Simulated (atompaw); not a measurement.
# hydrogen: PAW (atompaw) pseudisation with LDA (PW92), scalar-relativistic reference atom.

```
Element                 : H
Generator               : atompaw 4.2.0.5
Type                    : PAW
Functional              : LDA (PW92)
Relativity              : scalar-relativistic
Frozen core             : none
Valence charge          : 1
Reference configuration : 1s1
Partial waves           : 1s (bound): rc 1.45 bohr; 1s channel at 0.95 Ry: rc 1.40 bohr; 2p channel at -0.1 Ry: rc 1.45 bohr; 2p channel at 2.4 Ry: rc 1.45 bohr
Local potential         : troulliermartins scheme with l = 2 at 0.5 Ry, radius 1.05 bohr
Core correction         : none
Augmentation charge     : sinc compensation charge, radius 1.45 bohr; PAW radius 1.45 bohr; waves and projectors: custom polynom vanderbiltortho
```

All-electron outer shells of the reference configuration (LDA (PW92), scalar-relativistic, ld1.x):

```
shell  level (eV)  outermost node (bohr)  outermost maximum (bohr)
   1s       -6.35                      –                      1.05
```

(1) Estimate the cutoffs (Ry, on a coarse ladder) from which the occupation-weighted sum of valence levels, in a spherical-Bessel basis at the reference potential, stays within 10 and 1 mRy of its value at 400 Ry.

(2) Does the potential have ghost states?

(3) Is the overlap operator S = 1 + Σ q|β⟩⟨β| positive definite (Bessel basis up to 400 Ry)?

## Answers

(1) 10 Ry and 18 Ry.

(2) No extra level below or beside the all-electron valence levels (s, p, d, f tested).

(3) Yes: its lowest eigenvalue is 0.99 (p channel).

Timing: the atompaw run behind this took 0.2 s on one thread (processor not recorded).
